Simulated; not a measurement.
Input for the program: R-B3LYP/def2-TZVPP on BH6P (SMILES B.P), atoms moved off the minimum.

Input:
```yaml
crystal:
  periodic: [false, false, false]
  atoms:
    - {symbol: B, position_ang: [0.66685372, 1.20060243, 0.71906132]}
    - {symbol: H, position_ang: [1.52692659, 0.86082445, 1.15978837]}
    - {symbol: H, position_ang: [0.14382384, 1.97886217, -0.05670381]}
    - {symbol: H, position_ang: [-0.35214976, 1.23677892, 1.68416434]}
    - {symbol: P, position_ang: [-0.15486167, -0.44267198, -0.34964175]}
    - {symbol: H, position_ang: [0.56541959, -0.68189283, -1.61731387]}
    - {symbol: H, position_ang: [-1.48242822, -0.31088227, -0.76527171]}
    - {symbol: H, position_ang: [-0.02196563, -1.80908926, 0.22664223]}
basis:
  gaussian:
    orbitals: def2-TZVPP
hamiltonian:
  xc: {name: B3LYP}
scf: {lower_state_search: off}
output: {forces: true}
```

The head of its log:

```
WARN dft: RAYON_NUM_THREADS=1 ignored (pool sized by the plan → 1); use --threads N
Functional definition: B3LYP
these checks for a lower state are left out or cut short: stability, starts, cluster_reference, orbital_swaps, neighbouring_geometries, increment
integrals: 0.05 GiB planned
820 factors; their error is unknown
mean field: 0.53 GiB planned
mean field evaluation 1: about -10058.2388 eV, gradient 3.5e1 eV
mean field evaluation 2: about -10056.8964 eV, gradient 3.7e1 eV
```

Problem. What total energy does the run end on?

Solution. -369.7855 hartree.
